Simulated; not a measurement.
Results at the PBE0-D4/def2-TZVP geometry: LUMO energy (B3LYP/def2-TZVPP) -1.12 eV; size of the dipole moment (ωB97M-V/def2-TZVPP) 1.99 D; size of the dipole moment (PBE/def2-TZVPP) 1.73 D.

Each molecule was computed in one conformer, which needn't be the lowest.

**Question.** Which molecule gave them?
A. `O=CO[SiH2][SiH3]`
B. `C#C[SiH2]CN`
C. `C=C[SiH2]C=N`
D. `C=C[SiH]1CN1`

**Answer.** D. The others give `C#C[SiH2]CN`: -0.31, 1.65, 1.63; `O=CO[SiH2][SiH3]`: -0.83, 1.30, 1.23; `C=C[SiH2]C=N`: -1.07, 1.02, 0.93.

B3LYP here is the variant with VWN-RPA as its local correlation; programs differ in this.

Wall time of a run on species here: PBE0-D4/def2-TZVP vibrational analysis, 2.7 min. It ran on 4 threads of Arm Neoverse V1. Shared host; development build.
